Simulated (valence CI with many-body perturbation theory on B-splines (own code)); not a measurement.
# Cm⁸⁰⁺: fill in the table

Method: valence CI with perturbative core correlation (CI+MBPT): six valence electrons over a frozen Dirac-Fock core [Ne], a basis of 9 s, 9 p, 8 d, 6 f, 3 g, 1 h functions for each j, with the one-electron correlation potential Σ1 (screened to all orders), the two-electron term Σ2, the three-electron term Σ3, Breit, model QED; selected single and double excitations, second order for the rest, scaled by the run's own slope (own B-spline code, finite nucleus).

No measured spectrum was set against this ion. As an estimate, large intervals hold to a few tenths of a per cent, small ones and those within an open d or f shell to about a per cent. Among the levels kept, up to 1200 cm⁻¹ of a level comes from second order outside the variational space, and about a tenth of that is noise between levels of different J, which matters for small intervals.

| Level | E (eV) |
| --- | --- |
| (3s^2 3p1/2^2 3p3/2^2) J=2 | 0.00 |
| (3s^2 3p1/2^2 3p3/2^2) J=0 | 27.91 |
| (3s^2 3p1/2^2 3p3/2 3d3/2) J=2 | 330.13 |
| (3s^2 3p1/2^2 3p3/2 3d3/2) J=3 | 342.65 |
| (3s^2 3p1/2^2 3p3/2 3d3/2) J=1 | ? |
| (3s^2 3p1/2^2 3p3/2 3d3/2) J=0 | ? |
| (3s^2 3p1/2^2 3p3/2 3d5/2) J=4 | 601.83 |
| (3s^2 3p1/2^2 3p3/2 3d5/2) J=2 | 614.43 |
| (3s^2 3p1/2^2 3p3/2 3d5/2) J=3 | 638.35 |
| (3s^2 3p1/2^2 3p3/2 3d5/2) J=1 | 655.17 |
| (3s^2 3p1/2^2 3d3/2^2) J=2 | 674.78 |
| (3s^2 3p1/2^2 3d3/2^2) J=0 | 711.02 |
| (3s^2 3p1/2^2 3d3/2 3d5/2) J=3 | ? |
| (3s^2 3p1/2^2 3d3/2 3d5/2) J=2 | 969.78 |
| (3s^2 3p1/2^2 3d3/2 3d5/2) J=4 | 975.10 |
| (3s^2 3p1/2^2 3d3/2 3d5/2) J=1 | ? |
| (3s^2 3p1/2^2 3d5/2^2) J=4 | ? |
| (3s^2 3p1/2^2 3d5/2^2) J=2 | ? |
| (3s^2 3p1/2 3p3/2^3) J=1 | 1272.91 |
| (3s^2 3p1/2 3p3/2^3) J=2 | 1284.96 |

Levels are named by their leading jj configuration (3d3/2^4 stands for four electrons in 3d with j = 3/2), which in mixed levels can hold well under half, so a name can repeat and another be missing.

Problem. The levels stand in rising order. What does the calculation give for the missing energies?

Solution. (3s^2 3p1/2^2 3p3/2 3d3/2) J=1 342.98; (3s^2 3p1/2^2 3p3/2 3d3/2) J=0 343.32; (3s^2 3p1/2^2 3d3/2 3d5/2) J=3 954.62; (3s^2 3p1/2^2 3d3/2 3d5/2) J=1 978.14; (3s^2 3p1/2^2 3d5/2^2) J=4 1246.00; (3s^2 3p1/2^2 3d5/2^2) J=2 1260.03.

Cost: the calculation behind this took 6.9 min (wall time) on one thread of Intel Xeon at 2.3 GHz. The host was shared with other jobs, which can slow a run.
